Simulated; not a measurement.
Values are calculated unless marked as measured or tabulated.
Question: Ionisation of neutral uranium, [Rn] 5f3 6d1 7s2, to [Rn] 5f3 7s2 as the strength of local exchange is varied. Code: a radial shooting solver on a logarithmic mesh with Libxc functionals. Model: scalar-relativistic Kohn-Sham, Slater X-alpha exchange (alpha = 2/3 is LDA exchange), no correlation, spin-polarised, spherical densities, finite nucleus; open shells are filled with parallel spins first (spin-orbit coupling, left out, can overturn this in heavy ions); Fermi nuclear charge, rms radius 5.8571 fm.

alpha  E(U) (hartree)  exchange (hartree)  IE (eV)  -e of the level emptied (eV)  <r> of it (bohr)
0.759     -28000.4406           -511.2961    5.723                    2.668 (6d)             3.111
0.791     -28022.1772           -533.2740    5.998                    2.907 (6d)             3.065
0.914     -28105.8874           -618.0655    7.110                    3.887 (6d)             2.908
0.953     -28132.4826           -645.0545    7.480                    4.219 (6d)             2.864
x         -27938.0438           -448.2976    4.965                    2.024 (6d)             3.258

Which alpha was used in the last row?

Answer: alpha = 0.667. NIST Atomic Spectra Database: 6.194 eV (measured). The Delta-SCF value meets it near alpha = 0.81. Open shells are spherical and high-spin; term and fine-structure splittings are not resolved. Spin-orbit splitting is averaged out at the scalar-relativistic level.

Cost: 10 timed runs behind this took 0.33 to 0.36 s of wall time each (median 0.35 s), on one thread (processor not recorded).
